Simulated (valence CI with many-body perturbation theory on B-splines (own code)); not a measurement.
## Ds⁴⁵⁺ in three bases

Computed by configuration interaction combined with many-body perturbation theory (CI+MBPT): five valence electrons over a frozen Dirac-Fock core [Kr] 4d10 4f14, radial functions for each j: 9 s, 9 p, 8 d, 6 f, 3 g, 1 h, with the one-electron correlation potential Σ1, the two-electron term Σ2, the three-electron term Σ3, Breit, model QED; selected CI, second order for the rest, scaled by the run's own slope (own B-spline code, finite nucleus).

The last digits are not significant, and no measured levels were compared; by estimate large intervals hold to a few tenths of a per cent, small ones and those within an open d or f shell to about a per cent. The list stops below the first excitations out of the core. The start configuration was taken from a lighter ion of the sequence.

The reference run has the lowest level (5s^2 5p1/2^2 5p3/2) J=3/2 and an ionisation energy of 1843.80 eV. Its largest variational space holds 19998 state functions.

Levels are named by their leading jj configuration (3d3/2^4 stands for four electrons in 3d with j = 3/2), which in mixed levels can hold well under half, so a name can repeat and another be missing.

Changed runs:
A. basis 6 s, 6 p, 5 d, 3 f, 1 g
B. basis 5 s, 5 p, 4 d, 2 f

Excitation energies of the reference run in cm⁻¹, and shifts in cm⁻¹:

```tsv
Level	Reference	A	B
(5s^2 5p1/2^2 5d3/2) J=3/2	1315340	+84	+560
(5s^2 5p1/2^2 5d5/2) J=5/2	1687180	+118	+785
(5s^2 5p1/2 5p3/2^2) J=3/2	1866530	-253	-590
(5s^2 5p1/2 5p3/2^2) J=5/2	1900890	-127	-121
(5s^2 5p1/2 5p3/2^2) J=1/2	1948940	-41	+178
(5s 5p1/2^2 5p3/2^2) J=5/2	2739510	-265	-442
(5s 5p1/2^2 5p3/2^2) J=1/2	2842690	-81	+171
(5s 5p1/2^2 5p3/2^2) J=3/2	2849670	-100	+47
Ionisation energy (eV)	1843.80	-0.06	-0.18
```

Timing: 3 timed runs behind this took 72 s to 1.8 min of wall time each, on one thread of Arm Neoverse V1. The hosts were shared with other jobs, which can slow a run.
